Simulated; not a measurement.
Reactions of `NC[SiH2]O`.

Gas-phase electronic energies from the program, PBE0-D4/def2-TZVP geometries. CBS: MP2 limit from def2 TZ/QZ plus the TZ coupled-cluster correction, frozen cores. This one scheme is used for every species, atoms too. Open shells (•) are unrestricted, without spin–orbit coupling. Spin–orbit coupling would lower the free atoms: a little for C, O, Si. Bonds to Ge are less sure, by a few kJ/mol each and by 10 to 20 or more in all where they break to atoms, as the def2 sets lack core-valence functions. Scalar relativity is left out up to krypton. Each species was taken in one conformer, which may not be the lowest.

| reaction | CCSD/CBS(def2) (kcal/mol) |
| --- | --- |
| `NC[SiH2]O` + H₂ → `NC[SiH3]` + H₂O | 17.3 |
| `NC[SiH2]O` + `[AlH3]` → `NC[SiH2][AlH2]` + H₂O | 22.7 |
| `NC[SiH2]O` + `Cl[SiH2]C1=CS1` → `NC[SiH2][SiH2]Cl` + `OC1=CS1` | 50.7 |
| `NC[SiH2]O` → `C[SiH](N)O` | -38.8 |
| `NC[SiH2]O` → `N[SiH2]CO` | 15.5 |
| `NC[SiH2]O` → C• + 7 H• + N• + O• + Si• | 919.9 |
| `NC[SiH2]O` + `[OH][GeH2][OH]` → `O[SiH2][O][GeH2][OH]` + CH₃NH₂ | -32.9 |
| `NC[SiH2]O` + `OC[SiH2]S` → `OC[SiH2][SiH2]O` + `NCS` | 28.5 |
| `NC[SiH2]O` + CH₃OH → `COC[SiH2]O` + NH₃ | 2.4 |
| `NC[SiH2]O` → `NCO[SiH3]` | 12.3 |

(1) Give the CCSD(T)/CBS values in the same order. (An estimate is asked.)

Largest T1 diagnostic: 0.013, for `OC1=CS1`.

Answers

(1) The calculation gave: 18.0, 22.1, 50.3, -38.6, 15.3, 931.9, -32.1, 28.3, 2.0, 12.6 kcal/mol.

Wall times of runs on species here (2 to 13 atoms): PBE0-D4/def2-TZVP relaxation (21 runs), 0.15 to 69 s each on 2 to 4 threads, plus one NVIDIA H100 GPU for one of the runs; PBE0-D4/def2-TZVP vibrational analysis (19 runs), 0.15 s to 3.8 min each on 2 to 4 threads. They ran on various AMD EPYC, Arm Neoverse and Intel Xeon processors (where recorded). Some hosts and some GPUs were shared, so the times are rough. The program was a development build.
